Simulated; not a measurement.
These are the eigenvalues of the occupied orbitals of an atom or ion with whole-number occupations (hartree). Calculated with a radial shooting solver on a logarithmic mesh with Libxc functionals: scalar-relativistic Kohn-Sham, PBEsol, spin-polarised, spherical densities, finite nucleus; Fermi nuclear charge, rms radius of each element as measured or else 0.836 A^(1/3) + 0.57 fm.

| orbital | eigenvalue |
|---|---|
| 1s down | -4372.667 |
| 1s up | -4372.667 |
| 2s up | -821.1180 |
| 2s down | -821.1172 |
| 2p up | -680.2246 |
| 2p down | -680.2239 |
| 3s up | -208.1032 |
| 3s down | -208.0895 |
| 3p up | -169.0740 |
| 3p down | -169.0597 |
| 3d up | -135.6307 |
| 3d down | -135.6193 |
| 4s up | -53.38742 |
| 4s down | -53.37769 |
| 4p up | -40.63414 |
| 4p down | -40.62568 |
| 4d up | -27.95226 |
| 4d down | -27.94298 |
| 4f up | -14.57989 |
| 4f down | -14.56589 |
| 5s up | -11.96831 |
| 5s down | -11.92138 |
| 5p up | -8.00330 |
| 5p down | -7.94173 |
| 5d up | -3.87019 |
| 5d down | -3.79312 |
| 6s up | -1.86496 |
| 6s down | -1.77859 |
| 6p up | -0.90914 |
| 6p down | -0.83632 |
| 5f up | -0.18795 |
| 7s up | -0.16855 |
| 7s down | -0.14303 |
| 6d up | -0.09863 |

Which element is it, and in what charge state? The configuration may be excited. Open shells, if any, are filled with parallel spins first.

Answer. Z = 93, neptunium, charge 0: Np in [Rn] 5f4 6d1 7s2. The list shows which subshells hold electrons but not how many an open one holds; the 1s level, -4372.7 hartree, gives Z - s = 93.5 by -(Z - s)^2/2, which with screening and relativity narrows Z to a few neighbours, and the depths of the outer levels then fix element, charge and occupations together.

Time and hardware: the run behind this took 0.34 s on one thread (processor not recorded).
